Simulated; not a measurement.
Consider the redistribution: `CO[SiH2][AlH2]` + `C[N]=[Mo](=[O])([F])[Cl]` → `[AlH2][SiH2]Cl` + `C[N]=[Mo](=[O])([F])[O]C`.

Computed with an electronic-structure code on PBE0-D4/def2-TZVP structures; ΔE is electronic, products minus reactants. CBS: MP2 limit from def2 TZ/QZ plus the TZ coupled-cluster correction, frozen cores. Functionals use def2-TZVPP. Elements past krypton have def2 core potentials. For Mo outer-core shells are correlated without core-valence functions, which leaves a few kJ/mol of doubt a bond. Each species was taken in one conformer, which may not be the lowest.

```json
{"level": "PBE-D4", "ΔE (kJ/mol)": "5.0"}
{"level": "PBE0-D4", "ΔE (kJ/mol)": "9.2"}
{"level": "B2PLYP", "ΔE (kJ/mol)": "17.5"}
{"level": "PBE0", "ΔE (kJ/mol)": "9.9"}
{"level": "HF/def2-TZVPP", "ΔE (kJ/mol)": "19.6"}
{"level": "MP2/def2-TZVPP", "ΔE (kJ/mol)": "26.7"}
{"level": "MP2/def2-QZVPP", "ΔE (kJ/mol)": "27.5"}
{"level": "CCSD/CBS(def2)", "ΔE (kJ/mol)": "17.5"}
```

Task: What does CCSD(T)/CBS give? (Best estimate.)

Result: the program gave: +16.2 kJ/mol. The listed levels differ from it by -11.2, -7.0, 1.3, -6.3, 3.4, 10.5, 11.3, 1.3 kJ/mol.

Largest T1 diagnostic among the species: 0.022, so the coupled-cluster value is less sure than usual.

From PBE to PBE0 (25 % exact exchange), in def2-TZVPP and without D4, ΔE moves by +4.2 kJ/mol. At CCSD(T), def2-SVP lies −13.1 kJ/mol from the extrapolated value and def2-TZVPP −0.6 kJ/mol. Leaving LDA and LC-ωPBE aside and taking each functional with its dispersion term where it has one, the values, not all of them listed here, spread over 12.9 kJ/mol, from revPBE-D4 to PBE-QIDH.

CCSD(T)/CBS has its own doubt, a few kJ/mol and more with outer-core shells, so smaller differences from it don't rank the levels.

Wall times of runs on species here (7 to 13 atoms): revPBE-D4/def2-TZVPP single point (4 runs), 1.6 to 12 s each on 2 to 8 threads, plus one NVIDIA H100 GPU for one of the runs; CCSD(T)/def2-TZVPP single point (4 runs), 25 s to 9.1 min each on 2 to 8 threads, plus one NVIDIA H100 GPU for one of the runs. They ran on AMD EPYC 7R13 or Arm Neoverse V1. The hosts and some GPUs were shared, and the program was a development build.
